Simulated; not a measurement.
Gas-phase electronic energies from the program, PBE0-D4/def2-TZVP geometries. CCSD(T)/CBS is the MP2 limit (def2-TZVPP, def2-QZVPP) plus CCSD(T) − MP2 in def2-TZVPP, frozen cores. Functionals use def2-TZVPP. B3LYP here is the variant with VWN-RPA as its local correlation; programs differ in this. For Br outer-core shells are correlated without core-valence functions, which leaves a few kJ/mol of doubt a bond. Scalar relativity is left out up to krypton. One conformer a species, not always the lowest.

Reaction (redistribution): `[AlH2][O][SiH2]Br` + `BOCC` → `BO[SiH2]Br` + `CC[O][AlH2]`

```tsv
level	ΔE (kcal/mol)	difference from CCSD(T)/CBS
PBE-D4	10.4	-0.6
r2SCAN-D4	10.9	-0.1
PBE0-D4	10.7	-0.3
B3LYP-D4	10.7	-0.3
ωB97X-V	10.7	-0.3
ωB97M-V	10.8	-0.2
B2PLYP	10.9	-0.1
PBE	10.4	-0.6
r2SCAN	10.9	-0.1
PBE0	10.8	-0.2
B3LYP	10.8	-0.2
HF/def2-TZVPP	11.2	0.2
MP2/def2-TZVPP	10.9	-0.1
SCS-MP2/def2-TZVPP	10.9	-0.1
CCSD/def2-TZVPP	11.0	0.0
CCSD(T)/def2-TZVPP	10.9	-0.1
HF/def2-QZVPP	11.4	0.4
MP2/def2-QZVPP	11.0	0.0
SCS-MP2/def2-QZVPP	11.0	0.0
HF/CBS(def2)	11.4	0.4
MP2/CBS(def2)	11.0	0.0
CCSD/CBS(def2)	11.1	0.1
CCSD(T)/CBS	11.0	0
```

Largest T1 diagnostic among the species: 0.013.

CCSD(T)/CBS has its own doubt, a few kJ/mol and more with outer-core shells, so smaller differences from it don't rank the levels.

Wall times of runs on species here (8 to 11 atoms): PBE-D4/def2-TZVPP single point (4 runs), 1.7 to 3.7 s each; PBE0-D4/def2-TZVP vibrational analysis (3 runs), 76 s to 3.3 min each. They ran on 2 to 4 threads of various Arm Neoverse and Intel Xeon processors (where recorded). Some hosts were shared, so the times are rough. The program was a development build.
